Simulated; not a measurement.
The numbers below are computed, except where a source is named.
Effect of the nuclear size on the californium ion Cf2+, [Rn] 5f10. Level of theory: Dirac Kohn-Sham, PBE, spin-unpolarised, spherical densities, finite nucleus; open shells fill j = l - 1/2 first; Fermi nuclear charge, rms radius 5.84 fm (a radial shooting solver on a logarithmic mesh with Libxc functionals). The rms radius is varied about that value; shifts are against it.

rms radius (fm),total energy shift (eV),density at nucleus (e/bohr^3),1s1/2 shift (meV),2s1/2 shift (meV),5p1/2 shift (meV),6s1/2 shift (meV),6p1/2 shift (meV),5f7/2 shift (meV),7s1/2 (empty) shift (meV)
5.2358,-128,1.105e+07,-48700,-8770,-13.5,-31.0,-2.26,1.86,-4.22
5.487,-75.8,1.071e+07,-28800,-5180,-8.00,-18.3,-1.34,1.10,-2.50
5.8435,0,1.028e+07,0.000,0.000,0.000,0.000,0.000,0.000,0.000
6.2934,98.0,9.786e+06,37200,6700,10.4,23.7,1.74,-1.42,3.22
6.6499,177,9.436e+06,67300,12100,18.8,42.9,3.15,-2.58,5.83

Slopes of the eigenvalues against <r^2> in GHz/fm^2, as finite differences over the two radii next to the reference (eigenvalue slopes, not the field-shift constants of lines): 1s1/2 1680000, 2s1/2 302000, 5p1/2 468, 6s1/2 1070, 6p1/2 78.4, 5f7/2 -64.3, 7s1/2 (empty) 146.

Timing: 5 timed runs behind this took 0.22 to 0.23 s of wall time each (median 0.22 s), on one thread (processor not recorded).
